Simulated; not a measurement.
A nudged elastic band was laid between two geometries of C3H10N2Si (16 atoms, charge 0, multiplicity 1).

Method: RKS B3LYP-D4/6-31G.

```
movable images  : 7
climbing image  : yes
spring          : 5.0 eV/Å²
optimiser       : quadratic models (default)
start path      : through a guess of the saddle point
force threshold : 0.05 eV/Å
iteration limit : 42
end points      : relaxed
```

First end point:

```xyz
16
Properties=species:S:1:pos:R:3
N -1.292 -1.606 0.069
C -0.125 -0.927 -0.395
C 1.211 -1.219 0.359
C 1.428 0.317 0.499
N 0.057 0.524 -0.030
Si -0.879 1.971 -0.414
H -1.512 -1.477 1.049
H -2.101 -1.608 -0.535
H -0.053 -1.100 -1.478
H 1.964 -1.774 -0.205
H 1.031 -1.724 1.312
H 2.227 0.709 -0.146
H 1.585 0.695 1.517
H -0.907 2.907 0.767
H -0.382 2.779 -1.596
H -2.276 1.511 -0.728
```

Last end point:

```xyz
16
Properties=species:S:1:pos:R:3
N -1.140 -1.730 0.022
C -0.081 -0.848 -0.244
C 1.314 -1.135 0.319
C 1.607 0.379 0.657
N -0.105 0.565 0.479
Si -0.688 2.087 -0.362
H -1.114 -2.318 0.839
H -1.973 -1.747 -0.541
H -0.042 -0.596 -1.308
H 1.984 -1.650 -0.380
H 1.249 -1.751 1.230
H 1.932 0.847 -0.307
H -0.475 0.461 1.423
H 0.214 3.213 0.029
H -0.596 1.793 -1.828
H -2.110 2.405 0.014
```

Question: What changes between the two ends?

Answer: Bonds broken: C4–H13. Bonds formed: N5–H13.

Question: Give the energies along the band, and the barrier.

Answer: The run converged. The highest image is number 5 of 0 to 8, 79.9 kcal/mol above the first end and 12.2 kcal/mol above the last; the last end lies 67.7 kcal/mol above the first. Neighbouring images differ by up to 1.9 eV, so the band resolves the path poorly. A vibrational analysis at the climbing image gives one clearly imaginary mode, 1050i cm⁻¹: a first-order saddle point. The orbitals stay closed-shell, which can raise the energy where a bond breaks towards radicals; this wasn't checked here. Limits of this set-up: no polarisation functions.

| image | path coordinate (Å) | energy (kcal/mol) | C4–H13 (Å) | N5–H13 (Å) |
| --- | --- | --- | --- | --- |
| 0 | 0.00 | 0.0 | 1.10 | 2.18 |
| 1 | 0.56 | 0.1 | 1.10 | 2.18 |
| 2 | 1.12 | 0.4 | 1.10 | 2.18 |
| 3 | 1.67 | 4.1 | 1.08 | 2.05 |
| 4 | 2.23 | 46.8 | 1.10 | 1.61 |
| 5 | 2.79 | 79.9 | 1.42 | 1.14 |
| 6 | 3.51 | 71.3 | 2.05 | 1.02 |
| 7 | 4.23 | 67.8 | 2.21 | 1.02 |
| 8 | 4.95 | 67.7 | 2.22 | 1.02 |

Question: What is the geometry of the highest image?

Answer: 
```xyz
16
Properties=species:S:1:pos:R:3:forces:R:3
N -1.166 -1.693 -0.015 0.01 0.02 0.00
C -0.073 -0.810 -0.253 -0.02 -0.01 0.02
C 1.298 -1.215 0.346 0.00 0.01 -0.02
C 1.746 0.202 0.774 0.03 0.03 -0.04
N -0.156 0.577 0.353 0.00 -0.01 -0.01
Si -0.908 2.018 -0.400 0.00 -0.01 0.00
H -1.392 -1.879 0.953 0.00 0.00 0.00
H -1.968 -1.629 -0.626 0.01 0.00 0.00
H 0.025 -0.686 -1.339 0.00 0.00 -0.01
H 1.927 -1.730 -0.387 -0.01 0.00 0.01
H 1.179 -1.875 1.212 0.00 -0.01 0.01
H 2.302 0.738 -0.016 -0.03 -0.03 0.04
H 0.502 0.656 1.281 0.00 0.00 0.00
H -0.336 3.226 0.276 0.00 0.00 0.00
H -0.599 2.059 -1.876 0.00 0.00 0.00
H -2.405 2.019 -0.238 0.00 0.00 0.00
```

The band took 18 iterations and roughly 11 core-minutes.

The run took 11 min on 1 thread of Arm Neoverse V2 (shared host), peak memory 0.2 GiB.
